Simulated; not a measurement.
PBE-D3(BJ) against PBE0-D3(BJ) for Sn(Me)Cl3 (SMILES [CH3][Sn]([Cl])([Cl])[Cl]), multiplicity 1. Each level is taken at its own relaxed geometries (where no basis is named, def2-TZVP with def2 ECPs; DFT functionals carry a dispersion term only where D3 is named).

The structure compared is the lowest at PBE0-D3(BJ) among those that both levels reach and that pass the checks made (modes over 15 cm⁻¹, clear bonding, no singlet with degenerate open orbitals and, where defined, T1 under 0.022 for singlets or 0.03 for open shells and <S²> within 0.1 of the pure value). Its geometry at PBE0-D3(BJ):

```xyz
8

C     -1.2394    -0.1707     0.0483
Sn     0.8521     0.1173    -0.0333
Cl     2.0125    -1.8301     0.4053
Cl     1.5448     0.8533    -2.1093
Cl     1.5715     1.6829     1.5037
H     -1.5008    -0.5168     1.0470
H     -1.7266     0.7793    -0.1652
H     -1.5140    -0.9155    -0.6969
```
Charge 0, spin multiplicity 1.

```tsv
quantity	PBE-D3(BJ)	PBE0-D3(BJ)	PBE-D3(BJ) − PBE0-D3(BJ)
C3v saddle (mode on H atoms) above the C3v minimum (kcal/mol)	0.2	0.2	0.0
mean Cl–Sn bond (Å)	2.335	2.309	+0.026
mean C–H bond (Å)	1.095	1.089	+0.007
mean C–Sn bond (Å)	2.138	2.113	+0.025
highest mode (cm⁻¹)	3115	3191	-76
harmonic zero-point energy (kcal/mol)	24.22	25.01	-0.79
```

Energy differences are electronic, without zero-point terms. The ab initio and DFT runs are restricted. Only some starts were tried; other isomers or loose complexes may lie lower. Modes are matched by rank, not by symmetry. 

PBE0-D3(BJ) is itself an approximate functional, so these are differences between two approximations. Differences are taken before rounding.
Bonds are judged by distance (1.2 times the sum of covalent radii, 1.32 for bridging hydrogen, 1.5 where pieces are held stiffly; atoms across a flat four-ring of two O, N, S or halogen bridges, and doubly bridged s-block atoms, are not joined).
